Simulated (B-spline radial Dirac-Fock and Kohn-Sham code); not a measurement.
**Atomic neptunium: differential elastic cross section for electrons at 203 eV**

Calculated with a radial B-spline solver, using relativistic (Dirac) partial waves in the static field of the Dirac-Fock atom with Furness-McCarthy exchange, without polarisation or absorption potentials. Below a few hundred eV the neglected polarisation potential matters, most of all at small angles.

```tsv
θ (°)	dσ/dΩ (a₀²/sr)	Sherman function
0	174	0.000
0.5	173	0.000
1	170	0.000
2	161	-0.001
4	130	-0.002
8	57.2	-0.008
12	17.8	-0.024
16	6.96	-0.036
24	6.55	0.029
32	4.80	0.087
45	0.582	0.242
60	1.28	-0.220
75	1.13	-0.133
90	0.541	0.175
105	0.214	0.340
120	0.246	-0.274
135	0.730	-0.136
150	0.119	-0.171
165	0.653	0.050
180	1.79	0.000
```

Problem. What integrated cross sections go with this distribution?

Solution. The total elastic cross section is 23.0 a₀², the first transport cross section 7.35 a₀² and the second, weighted with (3/2) sin²θ, 10.1 a₀². The mean deflection is ⟨1 − cos θ⟩ = 0.320, and 10 % of the collisions scatter beyond 90°.

On this grid of angles the cross section has minima near 45°, 105°, 150°, from interference among the few low partial waves with large phase shifts.
